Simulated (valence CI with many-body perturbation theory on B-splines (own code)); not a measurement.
## Questions on Og3+

Level of theory: relativistic CI+MBPT: five valence electrons over a frozen Dirac-Fock core [Rn] 5f14 6d10, a basis of 9 s, 9 p, 8 d, 6 f, 3 g, 1 h functions for each j, with the one-electron correlation potential Σ1, the two-electron term Σ2, the three-electron term Σ3, Breit, model QED; selected CI, second order for the rest, scaled by the run's own slope (own B-spline code, finite nucleus).

No measured levels were compared; by estimate levels hold to about 250 cm⁻¹ or 0.2 % of their energy and the worst to 1 %, as in measured heavy ions of charge 2 to 7. Core correlation moves these levels by up to 8600 cm⁻¹, and in measured spectra 5 to 20 % of such shifts remained as error; rates that hang on mixing are uncertain with them. The list stops below the first excitations out of the core. The start configuration was taken from a lighter ion of the sequence.

Levels are named by their leading jj configuration (3d3/2^4 stands for four electrons in 3d with j = 3/2), which in mixed levels can hold well under half, so a name can repeat and another be missing.

Rates and lifetimes use the calculated energies. Strong lines usually hold to 10 to 20 %, long lifetimes can be off by a factor of two.

Q: What is the ground level?

A: (7s^2 7p1/2^2 7p3/2) J=3/2, composition 46 % 7s2 7p3 2P° + 26 % 7s2 7p3 4S° + 26 % 7s2 7p3 2D°, g = 1.367.

Q: Name the longest-lived excited levels whose lifetime is computed, and their main decay.

A: (7s^2 7p1/2 7p3/2^2) J=5/2 at 96793 cm⁻¹ lives 162 μs, mostly by E2 to (7s^2 7p1/2^2 7p3/2) J=3/2; (7s^2 7p1/2 7p3/2^2) J=3/2 at 91497 cm⁻¹ lives 64.6 μs, mostly by M1 to (7s^2 7p1/2^2 7p3/2) J=3/2.

Q: What is the ionisation energy?

A: 32.927 eV.

Q: How well does LS coupling describe the low levels?

A: Among the lowest 10 levels the leading LS term, summed over configurations, holds 54 % on average. For single configurations the figures are 52 % in LS and 97 % in jj coupling. Terms mix most in the J = 5/2 level at 107699 cm⁻¹, where the leading one holds 33 %.

Q: Where does the other parity begin?

A: At (7s^2 7p1/2^2 8s) J=1/2, 84561 cm⁻¹.

The run behind this took 3.8 min of wall time on one thread of Intel Xeon at 2.3 GHz. The host was shared with other jobs.
